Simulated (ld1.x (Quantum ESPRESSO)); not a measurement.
What one change does to a pseudopotential (U (Z = 92), TM)

ld1.x (Quantum ESPRESSO) 7.5 input, shortened:

```
&input
   title='U', zed=92., rel=1, dft='PBE', iswitch=3,
   config='[Rn] 5f3 6d1 7s2 7p0'
 /
 &inputp
   pseudotype=2, tm=.true., lloc=-2, rcloc=2.30,
   nlcc=.true., rcore=1.25
 /
4
7S  1  0   2.00   0.00  3.45  3.45  0.0
7P  2  1   0.00   0.00  3.45  3.45  0.0
6D  3  2   1.00   0.00  4.00  4.00  0.0
5F  4  3   3.00   0.00  1.70  1.70  0.0
 &test
   configts(1)='5f3 6d1 7s2 7p0'
 /
```

All-electron outer shells of the reference configuration (PBE, scalar-relativistic, ld1.x):

| shell | level (eV) | outermost node (bohr) | outermost maximum (bohr) |
| --- | --- | --- | --- |
| 6s | -47.86 | 0.78 | 1.35 |
| 6p | -23.24 | 0.89 | 1.61 |
| 7s | -4.23 | 1.75 | 3.50 |
| 5f | -3.34 | 0.44 | 1.05 |
| 6d | -2.33 | 1.07 | 2.41 |
| 7p | -1.15 | 2.22 | 4.97 |

Change: local potential the p channel.

Cutoffs: the cutoffs (Ry, on a coarse ladder) from which the occupation-weighted sum of valence levels, in a spherical-Bessel basis at the reference potential, stays within 10 and 1 mRy of its value at 400 Ry; they do not see the model core or the augmentation charge, which bear on the density cutoff. Errors are all-electron minus pseudo energies relative to the spin-unpolarised reference configuration.

**Question.** Predict the effect on cutoff, ghosts and configuration errors.

**Answer.** The potential gets neither clearly harder nor softer (90 Ry and 100 Ry → 90 Ry and 100 Ry); the bound ghosts move from p, s to s; of the 5 tests that both files solve, the error grows in 3 and shrinks in 1 by more than 15 % and 0.3 meV (median size 70.5 → 53.0 meV); the range in which the d phases agree narrows (upper end 3.5 → 0.5). In the separable form a ghost depends on how the local part lies against the semilocal potential of the channel, so the choice of the local part can create or remove one.

| quantity | base | changed |
| --- | --- | --- |
| cutoff, loose | 90 Ry | 90 Ry |
| cutoff, tight | 100 Ry | 100 Ry |
| bound ghosts | s, p | s |
| tests counted (converged, no solver errors) | 6 of 7 | 6 of 7 |
| error for 5f3 6d1 7s1 7p0, meV [ΔE 6.71 eV] | -13 | -17 |
| error for 5f3 6d1 7s0 7p0, meV [ΔE 18.75 eV] | -70 | -90 |
| error for 5f3 6d2 7s0 7p0, meV [ΔE 8.22 eV] | -48 | -53 |
| error for 5f4 6d0 7s1 7p0, meV [ΔE 6.10 eV] | -418 | -668 |
| error for 5f3 6d1 7s0 7p2, meV [ΔE 6.56 eV] | -74 | -21 |
| s: phases at 4.36 bohr within 0.05 rad from the reference energy up to (Ry; the scan ends near 5) | 1.1 | 1.3 |
| p: phases at 4.36 bohr within 0.05 rad from the reference energy up to (Ry; the scan ends near 5) | 0.1 | 0.1 |
| d: phases at 4.36 bohr within 0.05 rad from the reference energy up to (Ry; the scan ends near 5) | 3.5 | 0.5 |
| f: phases at 4.36 bohr within 0.05 rad from the reference energy up to (Ry; the scan ends near 5) | 0.6 | 0.1 |

Base: Tests not counted: 5f2 6d2 7s2 7p0 (solver errors, printed error -160 eV). These tests converged, but a pseudo level misses the all-electron one widely, so the file describes the atom poorly there or has found another state: 5f3 6d0 7s0 7p0: empty 7s by 2.8 eV (a node warning on the way). Changed file: Tests not counted: 5f3 6d0 7s0 7p0 (solver errors, printed error -331 meV). These tests converged, but a pseudo level misses the all-electron one widely, so the file describes the atom poorly there or has found another state: 5f2 6d2 7s2 7p0: 5f by 1.5 eV. A true bound ghost makes a file unfit for plane-wave use even where its test errors are small: the radial tests pick states by their node count and pass the ghost by. Where a test does run into it, the solver fails or the error is huge.

Cost: of two timed runs behind this, the shorter took 2.4 s of wall time and the longer 3.6 s, on one thread (processor not recorded).
